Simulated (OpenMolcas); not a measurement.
Pa4+ among 3 point charges of -1 e arranged as a planar triangle (D3h).

```yaml
Program: OpenMolcas
Method: CASSCF
Basis: ANO-RCC-VDZP [8s7p5d3f1g]
Scalar_Hamiltonian: DKH2, point nucleus
Active_space: 1 electron in 7 orbitals (5f)
State_averaging: 2S+1 = 2 odd, 7 roots
Spin-orbit_coupling: RASSI with atomic mean-field integrals over the reference wave functions
```

All point charges move together. At R = 2.2 Å the width of the lowest J multiplet is 3002 cm-1, and at R = 2.58 Å it is 1978 cm-1.

A third run gives 2684 cm-1. What distance was it run at?

With a power law R^-n the two known points give n = -ln(1978 / 3002) / ln(2.58 / 2.2) = 2.62. Then R = 2.2 × (3002 / 2684)^(1/2.62) = 2.296 Å. The run was at 2.3 Å, so the estimate is off by -0.004 Å.

This is an electrostatic model: the charges have no orbitals. No measured value stands beside these numbers.

Time and hardware: 3 timed runs behind this took 4.1 to 4.4 s of wall time each, on one thread of Arm Neoverse V1 or Arm Neoverse V2. Launch command: `OMP_NUM_THREADS=1 MOLCAS_MEM=2252 MOLCAS_PROJECT=a pymolcas a.inp > a.log`. The hosts were shared, so the times are rough.
